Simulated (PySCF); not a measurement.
Species: C4H4Cl3GaO2.
Structure used (PBE0-D3(BJ)/def2-SVP), in Å, numbered top down from 1:
```
atom  x, y, z in Å
Cl1   -2.7562   -1.8182    0.1787
C2    -2.1065   -0.1647    0.2497
Cl3   -2.9198    0.8024   -1.0292
Cl4   -2.5769    0.5414    1.8345
C5    -0.6148   -0.1060    0.0764
C6     0.1612   -1.2489   -0.1689
O7     1.4100   -1.2881   -0.3347
Ga8    2.6728    0.2072   -0.3128
O9     1.1875    1.4587    0.0338
C10   -0.0278    1.1772    0.1534
H11   -0.3605   -2.2173   -0.2248
H12    3.1302    0.4563   -1.7819
H13    3.4914    0.1029    1.0095
H14   -0.7048    2.0304    0.3390
```

All values: PBE0/pcSseg-1 (PySCF, non-relativistic), on one gas-phase PBE0-D3(BJ)/def2-SVP geometry that isn't relaxed in the solvent. The solvent is an IEF-PCM continuum (cavity from Bondi-type radii × 1.2). Only the electrostatic response of the medium enters. Spin–orbit coupling is left out although an atom past zinc is present.

```json
{"run": "gas", "E − E(gas) (kcal/mol)": "0.00", "HOMO (eV)": "-7.68", "HOMO–LUMO gap (eV)": "5.12", "dipole (D)": "0.51"}
{"run": "P", "E − E(gas) (kcal/mol)": "-2.95", "HOMO (eV)": "-7.52", "HOMO–LUMO gap (eV)": "5.19", "dipole (D)": "0.59"}
{"run": "Q", "E − E(gas) (kcal/mol)": "-3.41", "HOMO (eV)": "-7.50", "HOMO–LUMO gap (eV)": "5.20", "dipole (D)": "0.60"}
```

Q: The runs were made in chloroform and tetrahydrofuran. Which run belongs to which solvent?

A: P = chloroform, Q = tetrahydrofuran. The dielectric constants are 4.711 (chloroform), 7.426 (tetrahydrofuran), and the energy falls further as ε rises. In this model the ground state sees the solvent through ε alone.

Q: How constant is the ratio of the lowering to (ε − 1)/(2ε + 1)?

A: 
| solvent | (ε − 1)/(2ε + 1) | E − E(gas) (kcal/mol) | ratio (kcal/mol) | polarisation term (kcal/mol) |
| --- | --- | --- | --- | --- |
| chloroform | 0.356 | -2.95 | -8.3 | -3.14 |
| tetrahydrofuran | 0.405 | -3.41 | -8.4 | -3.67 |

The ratio changes by +1.5 % in size from chloroform to tetrahydrofuran. The polarisation term is half the interaction of the solute with the induced surface charges.

Time and hardware: 3 timed runs behind this (PBE0/pcSseg-1 NMR shielding; inputs of 14 atoms) took 2.3 to 2.7 min of wall time each, on one thread of Intel Xeon at 2.5 GHz. The hosts were shared, so the times are rough.
